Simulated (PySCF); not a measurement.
Compound: C7H16O2P (charge +1).
Structure used (PBE0-D3(BJ)/def2-SVP), in Å, numbered top down from 1:
```xyz
26
C7H16O2P angstrom
C      3.7385    0.4384    0.4385
O      2.3390    0.5951    0.3023
C      1.6799   -0.5390   -0.1328
P     -0.0708   -0.0405   -0.2186
C     -0.1938    1.3445   -1.3543
C     -0.6575    0.4297    1.4240
C     -2.1925    0.4283    1.4520
O     -2.7219   -0.8026    1.0541
C     -2.6010   -1.0832   -0.3075
C     -1.1498   -1.4071   -0.7031
H      4.2031    0.1699   -0.5262
H      4.1379    1.4022    0.7755
H      3.9802   -0.3363    1.1870
H      1.7641   -1.4008    0.5621
H      2.0026   -0.8883   -1.1367
H      0.0527    1.0133   -2.3739
H      0.5331    2.1049   -1.0333
H     -1.2069    1.7703   -1.3447
H     -0.2296    1.4061    1.6979
H     -0.2705   -0.3208    2.1324
H     -2.5948    1.2522    0.8292
H     -2.5280    0.6077    2.4828
H     -2.9929   -0.2486   -0.9226
H     -3.2260   -1.9625   -0.5158
H     -0.8121   -2.3023   -0.1549
H     -1.0519   -1.6076   -1.7815
```

Computed with PySCF at PBE0/pcSseg-1, non-relativistic, on one gas-phase PBE0-D3(BJ)/def2-SVP geometry that isn't relaxed in the solvent. The solvent is an IEF-PCM continuum (cavity from Bondi-type radii × 1.2). The model holds no explicit solvent molecules, cavitation or dispersion.

Gas phase at PBE0/pcSseg-1: HOMO -11.75 eV, LUMO -3.31 eV.

What does the continuum do to the energy and the frontier levels at PBE0/pcSseg-1 in cyclohexane and acetonitrile?

| solvent | ε | E(solvent) − E(gas) (kcal/mol) | polarisation term (kcal/mol) | distortion of the solute (kcal/mol) | HOMO (eV) | LUMO (eV) |
| --- | --- | --- | --- | --- | --- | --- |
| cyclohexane | 2.017 | -26.36 | -26.59 | 0.23 | -9.84 | -1.28 |
| acetonitrile | 35.69 | -52.69 | -54.36 | 1.67 | -8.11 | 0.63 |

The first energy column is the sum of the next two and covers electrostatics alone. From cyclohexane to acetonitrile the lowering changes by a factor 2.00, Born's factor 1 − 1/ε by 1.93 and ε itself by 17.7.

Which radius a makes Born's formula ΔE = −(q²/2a)(1 − 1/ε) give the value in acetonitrile?

a = q²(1 − 1/ε)/(2|ΔE|) = 3.06 Å, with q = +1 e and |ΔE| = 0.0840 Eh; the farthest nucleus lies 4.43 Å from the centroid of the nuclei. The formula assumes a point charge at the centre of a sphere.

Which Hirshfeld charges (PBE0/pcSseg-1) respond most in acetonitrile (means over atoms taken as equivalent)?

| atoms | environment | gas (e) | solvent (e) | change |
| --- | --- | --- | --- | --- |
| O8 | cyclic ether oxygen | -0.125 | -0.150 | -0.025 |
| P4 | phosphonium phosphorus | +0.467 | +0.486 | +0.019 |
| H22/H24 | methylene hydrogen | +0.077 | +0.068 | -0.009 |
| H14/H15 | methylene hydrogen | +0.063 | +0.071 | +0.008 |
| O2 | ether oxygen | -0.122 | -0.130 | -0.008 |
| C3 | sp3 carbon bound to oxygen | -0.013 | -0.007 | +0.006 |
| C1 | methoxy carbon | -0.020 | -0.026 | -0.006 |
| H21/H23 | methylene hydrogen | +0.047 | +0.052 | +0.005 |
| H19/H26 | methylene hydrogen | +0.077 | +0.081 | +0.004 |
| C6/C10 | sp3 carbon bound to phosphorus | -0.095 | -0.090 | +0.005 |
| H11/H12/H13 | methyl hydrogen | +0.060 | +0.056 | -0.004 |
| C7/C9 | sp3 carbon bound to oxygen | +0.021 | +0.018 | -0.003 |

Which Mayer bond orders change most in acetonitrile?

```json
{"bond": "O2–C3", "length (Å)": "1.382", "gas": "0.953", "solvent": "0.935", "change": "-0.018"}
{"bond": "C1–O2", "length (Å)": "1.415", "gas": "0.871", "solvent": "0.886", "change": "+0.015"}
{"bond": "O8–C9", "length (Å)": "1.395", "gas": "0.944", "solvent": "0.930", "change": "-0.014"}
{"bond": "C6–C7", "length (Å)": "1.535", "gas": "0.991", "solvent": "1.004", "change": "+0.013"}
{"bond": "C9–C10", "length (Å)": "1.539", "gas": "0.989", "solvent": "1.002", "change": "+0.013"}
{"bond": "C7–O8", "length (Å)": "1.398", "gas": "0.936", "solvent": "0.926", "change": "-0.010"}
{"bond": "C3–P4", "length (Å)": "1.822", "gas": "0.986", "solvent": "0.993", "change": "+0.007"}
{"bond": "C10–P4", "length (Å)": "1.807", "gas": "1.002", "solvent": "1.006", "change": "+0.004"}
```

How do the nuclear quadrupole coupling constants eQVzz/h respond in acetonitrile?

```tsv
nucleus	Q (barn)	gas (MHz)	solvent (MHz)	η gas	η solvent
17O at O2	-0.0256	-12.51	-12.41	0.99	0.99
17O at O8	-0.0256	-12.14	-11.94	0.92	0.93
```

Time and hardware: 3 timed runs behind this (PBE0/pcSseg-1 NMR shielding; inputs of 26 atoms) took 63 to 64 s of wall time each, on one thread of Intel Xeon Platinum 8488C. The hosts were shared with other jobs, which can slow a run.
